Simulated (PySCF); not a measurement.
Task: Write Cartesian coordinates for `C[Se][C@H](C)CF` as optimised with PBE0-D3(BJ)/def2-SVP.

Result: 
```
atom  x, y, z in Å
C1     2.4462   -0.1375    0.2214
Se2    0.9391   -1.3581    0.2074
C3    -0.4259   -0.0344   -0.2985
C4    -0.8313    0.8708    0.8484
C5    -1.6003   -0.7990   -0.8755
F6    -2.5638    0.0853   -1.2987
H7     3.3349   -0.7335    0.4695
H8     2.5843    0.3172   -0.7691
H9     2.3174    0.6425    0.9838
H10    0.0220    0.5575   -1.1139
H11   -1.5930    1.5886    0.5057
H12    0.0240    1.4419    1.2376
H13   -1.2545    0.2847    1.6787
H14   -2.0492   -1.4600   -0.1118
H15   -1.2827   -1.4150   -1.7327
```

Any rigid rotation of these coordinates is as good. Atoms count from 1 in this order. Of the pairs four or more bonds apart, F6···H11 is among the closest relative to their van der Waals radii: 2.54 Å, 95 % of the sum of Bondi's values. The C–Se distances run from 1.939 Å (C1–Se2, drawn single) to 1.968 Å (Se2–C3, drawn single), a spread of 0.029 Å.

Bonds between heavy atoms (Å): C1–Se2 1.939, Se2–C3 1.968, C3–C4 1.516, C3–C5 1.516, C5–F6 1.375.

Theory: PySCF 2.14.0, PBE0-D3(BJ)/def2-SVP geometry optimisation, gas phase.

Point group: C1 (no symmetry element, even within 0.4 Å). PBE0-D3(BJ)/def2-SVP frequencies: not computed here. The numbers are those of one conformer (C1–Se2–C3–C4 -76°, Se2–C3–C5–F6 -177°).

Timing: the PBE0-D3(BJ)/def2-SVP geometry optimisation behind this (15 atoms in its input) needed 68 s (wall time) on one thread (processor not recorded).
